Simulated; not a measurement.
Question: Valence configurations of the polonium ion Po3+. Calculated with a radial shooting solver on a logarithmic mesh with Libxc functionals: non-relativistic Kohn-Sham, PBE, spin-polarised, spherical densities, point nucleus; open shells are filled with parallel spins first (spin-orbit coupling, left out, can overturn this in heavy ions); relativity is left out, which matters for an element this heavy. Order these by energy: [Xe] 4f12 5d10 6s2 6p3; [Xe] 4f14 5d9.5 6p3.5; [Xe] 4f14 5d9.5 6s1 6p2.5; [Xe] 4f14 5d9.5 6s1.5 6p2; [Xe] 4f13 5d10 6s1 6p3; [Xe] 4f14 5d9.5 6s2 6p1.5; [Xe] 4f14 5d10 6p3; [Hg] 6p1; [Xe] 4f14 5d9 6p4; [Xe] 4f14 5d9 6s2 6p2.

Answer: From the lowest, in eV above it: [Hg] 6p1 0.000; [Xe] 4f14 5d10 6p3 16.379; [Xe] 4f14 5d9.5 6s2 6p1.5 18.238; [Xe] 4f14 5d9.5 6s1.5 6p2 21.940; [Xe] 4f14 5d9.5 6s1 6p2.5 25.270; [Xe] 4f14 5d9.5 6p3.5 35.934; [Xe] 4f14 5d9 6s2 6p2 37.158; [Xe] 4f14 5d9 6p4 56.238; [Xe] 4f13 5d10 6s1 6p3 211.21; [Xe] 4f12 5d10 6s2 6p3 428.22. NIST lists [Hg] 6p1 as the ground configuration; this level of theory agrees among the configurations tried. The energies are those of spherical high-spin densities, not of single terms. Relativity is left out, which favours d and f over s occupation in heavy atoms.

Timing: 10 timed runs behind this needed 0.22 to 0.23 s of wall time each (median 0.23 s), on one thread (processor not recorded).
